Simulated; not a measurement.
Results of a calculation; reference values are marked as such.
Species: Th70+. Configuration: [Ar] 3d2 (the NIST ground configuration).

Code: a radial shooting solver on a logarithmic mesh with Libxc functionals. Model: scalar-relativistic Kohn-Sham, PBE, spin-polarised, spherical densities, finite nucleus; open shells are filled with parallel spins first (spin-orbit coupling, left out, can overturn this in heavy ions); Fermi nuclear charge, rms radius 5.7848 fm.

Energy parts (hartree):
| part | energy |
|---|---|
| total | -20841.5397 |
| kinetic | 25059.4953 |
| electron-nucleus | -47838.3482 |
| Hartree | 2181.2288 |
| exchange-correlation | -243.9156 |

Orbitals (lengths in bohr, moments of r in powers of bohr; r(max) is where P^2 peaks):
orbital	occ.	eigenvalue (hartree)	<r^4>	r(max)
1s up	1	-4247.270	2.200e-07	0.008453
1s down	1	-4247.264	2.200e-07	0.008453
2s up	1	-952.2843	0.00002948	0.04982
2s down	1	-951.7842	0.00002944	0.04981
2p up	3	-831.1546	0.00002592	0.04226
2p down	3	-830.7325	0.00002586	0.04225
3s up	1	-368.1211	0.0008581	0.1369
3s down	1	-367.4992	0.0008607	0.1369
3p up	3	-333.3771	0.0009417	0.1376
3p down	3	-332.7667	0.0009452	0.1377
3d up	2	-307.2160	0.0006490	0.1105
3d down	0	-306.4328	0.0006527	0.1106

The highest occupied level is 3d up at -8359.8 eV. For comparison, the ionisation energy in NIST's Atomic Spectra Database is 8550 eV (theoretical). In exact Kohn-Sham theory the highest level is minus the ionisation energy, but local and semilocal functionals leave it too shallow, through self-interaction and a potential that decays too fast; potentials with the right tail come closer.

Run time: the run behind this needed 0.13 s of wall time on one thread (processor not recorded).
